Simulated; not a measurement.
Neutral flerovium, configuration [Rn] 5f14 6d9 7s2 7p3 (a chosen configuration; the ground configuration is not known).

All-electron calculation, non-relativistic Kohn-Sham, PBE, spin-polarised, spherical densities, point nucleus; open shells are filled with parallel spins first (spin-orbit coupling, left out, can overturn this in heavy ions); relativity is left out, which matters for an element this heavy. Program: a radial shooting solver on a logarithmic mesh with Libxc functionals.

Energy parts (hartree):
| part | energy |
|---|---|
| total | -42696.2262 |
| kinetic | 42689.4178 |
| electron-nucleus | -101120.0806 |
| Hartree | 16351.5462 |
| exchange-correlation | -617.1097 |

Orbitals (lengths in bohr, moments of r in powers of bohr; <r^-3> diverges for s and p1/2; r(90%) holds 90 % of the orbital's charge):
orbital,occ.,eigenvalue (hartree),<r^2>,r(90%),<r>,<r^-3>
1s up,1,-5762.433,0.0002343,0.0235,0.01325,-
1s down,1,-5762.432,0.0002343,0.0235,0.01325,-
2s up,1,-1044.520,0.003542,0.0841,0.05501,-
2s down,1,-1044.518,0.003542,0.0841,0.05501,-
2p up,3,-1017.627,0.002586,0.0745,0.04628,54910
2p down,3,-1017.624,0.002586,0.0745,0.04628,54910
3s up,1,-283.4991,0.02067,0.196,0.1348,-
3s down,1,-283.4977,0.02067,0.196,0.1348,-
3p up,3,-269.7100,0.01866,0.189,0.1272,13000
3p down,3,-269.7085,0.01866,0.189,0.1272,13000
3d up,5,-243.9238,0.01385,0.168,0.1093,2419
3d down,5,-243.9219,0.01385,0.168,0.1093,2419
4s up,1,-81.12901,0.08637,0.393,0.2773,-
4s down,1,-81.12706,0.08637,0.393,0.2773,-
4p up,3,-74.29208,0.08492,0.392,0.2740,3716
4p down,3,-74.28996,0.08492,0.392,0.2740,3716
4d up,5,-61.42635,0.08027,0.388,0.2648,652.8
4d down,5,-61.42391,0.08027,0.388,0.2648,652.8
4f up,7,-43.27195,0.06777,0.367,0.2431,186.7
4f down,7,-43.26964,0.06777,0.367,0.2431,186.7
5s up,1,-20.51332,0.3238,0.754,0.5389,-
5s down,1,-20.50916,0.3238,0.754,0.5389,-
5p up,3,-17.48496,0.3391,0.776,0.5504,1064
5p down,3,-17.48071,0.3391,0.776,0.5504,1063
5d up,5,-11.95971,0.3767,0.828,0.5775,168.6
5d down,5,-11.95503,0.3765,0.828,0.5774,168.6
5f up,7,-4.82041,0.4811,0.962,0.6459,37.58
5f down,7,-4.81386,0.4803,0.961,0.6455,37.61
6s up,1,-3.71091,1.363,1.55,1.108,-
6s down,1,-3.68634,1.360,1.55,1.107,-
6p up,3,-2.66808,1.578,1.68,1.189,221.1
6p down,3,-2.64167,1.573,1.68,1.188,222.0
6d up,5,-0.99048,2.427,2.14,1.461,24.91
6d down,4,-0.95824,2.396,2.12,1.453,25.18
7s up,1,-0.38815,8.609,3.99,2.771,-
7s down,1,-0.32661,8.622,4.02,2.766,-
7p up,3,-0.18599,12.96,4.97,3.379,20.28
7p down,0,-0.12451,13.91,5.21,3.480,19.67

The highest occupied level is 7p up at -5.061 eV. Virial ratio -V/T = 2.00016. The density falls to 0.001 e/bohr^3 at r = 5.12 bohr.

The run behind this took 0.39 s on one thread (processor not recorded).
